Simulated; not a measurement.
Values are calculated unless marked as measured or tabulated.
Pb, configuration [Hg] 6p1.5 6d0.5 (fractional occupations, a model configuration). Code: a radial shooting solver on a logarithmic mesh with Libxc functionals. Model: scalar-relativistic Kohn-Sham, BLYP, spin-polarised, spherical densities, finite nucleus; open shells are filled with parallel spins first (spin-orbit coupling, left out, can overturn this in heavy ions); Fermi nuclear charge, rms radius 5.5012 fm.

Radial electron density D(r) = 4 pi r^2 rho(r):

| r (bohr) | D(r) (e/bohr) | spin D(r) |
|---|---|---|
| 0.002129 | 34.50 | -0.0000606 |
| 0.003027 | 52.24 | -0.0000704 |
| 0.004304 | 74.29 | -0.0000351 |
| 0.006169 | 97.29 | 0.000156 |
| 0.008772 | 112.5 | 0.000745 |
| 0.01257 | 112.9 | 0.00226 |
| 0.01788 | 103.3 | 0.00517 |
| 0.02562 | 107.1 | 0.00909 |
| 0.03644 | 137.4 | 0.0101 |
| 0.05222 | 155.0 | 0.00295 |
| 0.07426 | 129.0 | -0.00305 |
| 0.1056 | 129.4 | 0.0106 |
| 0.1513 | 142.4 | 0.0131 |
| 0.2152 | 91.28 | -0.0000311 |
| 0.3084 | 92.50 | 0.0318 |
| 0.4386 | 81.50 | 0.0000434 |
| 0.6286 | 35.52 | 0.0595 |
| 0.8939 | 24.34 | 0.0527 |
| 1.281 | 13.66 | -0.0157 |
| 1.822 | 5.305 | 0.344 |
| 2.59 | 1.980 | 0.607 |
| 3.713 | 0.5990 | 0.383 |
| 5.279 | 0.1281 | 0.114 |
| 7.567 | 0.03703 | 0.0368 |
| 10.76 | 0.03716 | 0.0372 |
| 15.42 | 0.02819 | 0.0282 |
| 21.93 | 0.008439 | 0.00844 |
| 31.43 | 0.0007184 | 0.000718 |

D(r) has 5 maxima, at r = 0.0105, 0.0498, 0.137, 0.353, 11.4 bohr, and minima at 0.0206, 0.0885, 0.251, 8.53 bohr, inside which lie 1.88, 11.01, 30.04, 81.61 electrons.

Time and hardware: the run behind this needed 0.4 s of wall time on one thread of Intel Xeon Platinum 8375C. The host was shared with other jobs.
